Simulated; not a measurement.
Saddle point of CH$_{6}$AlFS, closed shell (CH₄AlF ([CH3][AlH][F]) + H₂S → CH₄AlFS ([CH3][Al]([F])[SH]) + H₂; bonds formed: H2–H5; dative contacts that become bonds: Al1–S6; bonds broken: Al1–H2, H5–S6), PBE0-D4/def2-TZVP structure:

Al1  (-0.065, -0.410, 0.353)
H2  (-1.395, -1.039, -0.500)
C3  (1.506, -0.051, -0.716)
F4  (-0.040, -1.067, 1.875)
H5  (-1.780, 0.055, -0.236)
S6  (-1.579, 1.462, 0.446)
H7  (1.241, 0.423, -1.665)
H8  (2.052, -0.970, -0.945)
H9  (2.191, 0.618, -0.187)
H10  (-2.131, 0.979, 1.574)
(Å)

Energies are electronic, without zero-point energy. Barriers and step energies count from the start structure reached by relaxing down the imaginary mode; all methods use the PBE0-D4 structures, on which another method's saddle can fall below an end. Computed with an electronic-structure code (basis: def2-TZVPP, with def2-QZVPP for the basis limit); correlated methods freeze the cores. B3LYP uses VWN-RPA correlation. Extrapolation: Hartree–Fock as exp(−7.88 √X), correlation as X^−2.97.

```json
{"method": "SPW92", "barrier (kcal/mol)": "4.43", "step energy (kcal/mol)": "-10.89"}
{"method": "PBE-D4", "barrier (kcal/mol)": "8.06", "step energy (kcal/mol)": "-12.91"}
{"method": "BLYP-D4", "barrier (kcal/mol)": "11.34", "step energy (kcal/mol)": "-12.89"}
{"method": "r2SCAN-D4", "barrier (kcal/mol)": "9.27", "step energy (kcal/mol)": "-13.50"}
{"method": "B97M-V", "barrier (kcal/mol)": "12.10", "step energy (kcal/mol)": "-10.73"}
{"method": "PBE0-D4", "barrier (kcal/mol)": "11.18", "step energy (kcal/mol)": "-12.41"}
{"method": "B3LYP-D4", "barrier (kcal/mol)": "?", "step energy (kcal/mol)": "-12.41"}
{"method": "r2SCAN0-D4", "barrier (kcal/mol)": "11.92", "step energy (kcal/mol)": "-13.03"}
{"method": "BHLYP-D4", "barrier (kcal/mol)": "?", "step energy (kcal/mol)": "-11.72"}
{"method": "CAM-B3LYP-D4", "barrier (kcal/mol)": "15.47", "step energy (kcal/mol)": "-11.44"}
{"method": "wB97X-V", "barrier (kcal/mol)": "16.07", "step energy (kcal/mol)": "-11.75"}
{"method": "wB97M-V", "barrier (kcal/mol)": "15.53", "step energy (kcal/mol)": "-12.58"}
{"method": "B2PLYP", "barrier (kcal/mol)": "14.70", "step energy (kcal/mol)": "-12.91"}
{"method": "PBE-QIDH", "barrier (kcal/mol)": "13.97", "step energy (kcal/mol)": "-12.75"}
{"method": "RPA on PBE", "barrier (kcal/mol)": "16.69", "step energy (kcal/mol)": "-10.86"}
{"method": "HF", "barrier (kcal/mol)": "?", "step energy (kcal/mol)": "-11.16"}
{"method": "MP2", "barrier (kcal/mol)": "14.80", "step energy (kcal/mol)": "-14.09"}
{"method": "CCSD", "barrier (kcal/mol)": "17.92", "step energy (kcal/mol)": "-11.89"}
{"method": "CCSD(T)", "barrier (kcal/mol)": "16.08", "step energy (kcal/mol)": "-12.40"}
```

(1) Fill in the withheld barriers. (Judge from chemistry; the value comes from the calculation.)

T1 diagnostic: at most 0.012.

Answers

(1) Computed: HF 26.06; B3LYP-D4 13.57; BHLYP-D4 17.56 kcal/mol. Each is the energy of the saddle less that of the start structure, by the same method.

For comparison, the barrier by CCSD(T) at an estimated basis limit (MP2 extrapolated from triple and quadruple zeta, plus CCSD(T) − MP2 in triple zeta) is 15.31 kcal/mol.

Exchanges of this kind with a chalcogen hydride build sulfide and selenide films.

Labels in which every atom is bracketed show which atoms are joined, not bond orders.

For scale, one of the runs: CCSD(T)/def2-TZVPP, 230 basis functions (an equivalent command: `dft run in.yaml --threads 4`). Time: 84 s of wall clock on 4 CPU threads; the host was shared. Peak host memory: 3.8 GiB.
